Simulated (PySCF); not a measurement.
# Levels of Th(87+) from EOM-EA-GCCSD

Reference: closed-shell Th(88+), 1s2; one electron is added. Calculated with PySCF 2.14, two-component X2C-1e with screened spin-orbit coupling, an even-tempered Gaussian basis (15 s from 39 bohr⁻², ratio 2.6; 13 p from 51 bohr⁻², ratio 2.6; 6 d from 52 bohr⁻², ratio 2.8; 3 f from 2200 bohr⁻², ratio 2.8); frozen nothing; the 26 highest virtual spinors dropped; of the others 56 kept and the rest restored at second order. No Breit or QED terms. Binding energies in eV.

| level | Koopmans |
| --- | --- |
| 2s1/2 | 31175.9 |
| 2p1/2 | 30924.4 |
| 2p3/2 | 27109.4 |

Question: How does correlation move these levels?

Answer: 2s1/2: second order 31176.3, EOM-CCSD 31176.3; 2p1/2: second order 30925.0, EOM-CCSD 30925.0; 2p3/2: second order 27109.8, EOM-CCSD 27109.8.

For comparison, the ionisation energy of Th(87+) is 31122.8 ± 0.6 eV (theoretical estimate listed by NIST; NIST Atomic Spectra Database, ionization energies).

Only part of the computed levels is shown.
